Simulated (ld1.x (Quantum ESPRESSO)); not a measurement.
**Building the PAW potential for Rh (PBE, scalar-relativistic).**

ld1.x (Quantum ESPRESSO) 7.5 input, shortened:

```
&input
   title='Rh', zed=45., rel=1, dft='PBE', iswitch=3,
   config='[Kr] 4d8 5s1 5p0'
 /
 &inputp
   pseudotype=3, lpaw=.true., tm=.true., lloc=-2, rcloc=3.85,
   nlcc=.true., new_core_ps=.true., rcore=1.55,
   which_augfun='BESSEL', rmatch_augfun=1.55
 /
6
5S  1  0   1.00   0.00  2.05  2.55  0.0
5S  1  0   0.00   0.05  2.05  2.55  0.0
5P  2  1   0.00   0.00  4.30  4.60  0.0
5P  2  1   0.00   1.25  4.30  4.60  0.0
4D  3  2   8.00   0.00  1.65  2.15  0.0
4D  3  2   0.00   2.25  1.65  2.15  0.0
 &test
   configts(1)='4d8 5s1 5p0'
 /
```

All-electron outer shells of the reference configuration (PBE, scalar-relativistic, ld1.x):

```csv
shell,level (eV),outermost node (bohr),outermost maximum (bohr)
4s,-82.49,0.47,0.88
4p,-50.42,0.47,0.94
4d,-5.94,0.46,1.14
5s,-4.30,1.19,2.63
5p,-0.85,1.35,3.93
```

What the tests gave:

```
Cutoffs needed                            : 21 Ry and 40 Ry (the cutoffs (Ry, on a coarse ladder) from which the occupation-weighted sum of valence levels, in a spherical-Bessel basis at the reference potential, stays within 10 and 1 mRy of its value at 400 Ry)
Ghost test                                : no extra level below or beside the all-electron valence levels (s, p, d tested) (spherical-Bessel basis up to 400 Ry, 20 bohr box)
Configuration tests                       : 2 of 7 tests not solved or not reliable; not counted: 4d7 5s0 5p0 (solver errors, printed error -409 eV); 4d6 5s0 5p0 (solver errors, printed error -320 eV)
Lowest eigenvalue of the overlap operator : 0.16 (d channel)
```

Generation and tests took about 4 s on one core of a shared server CPU.
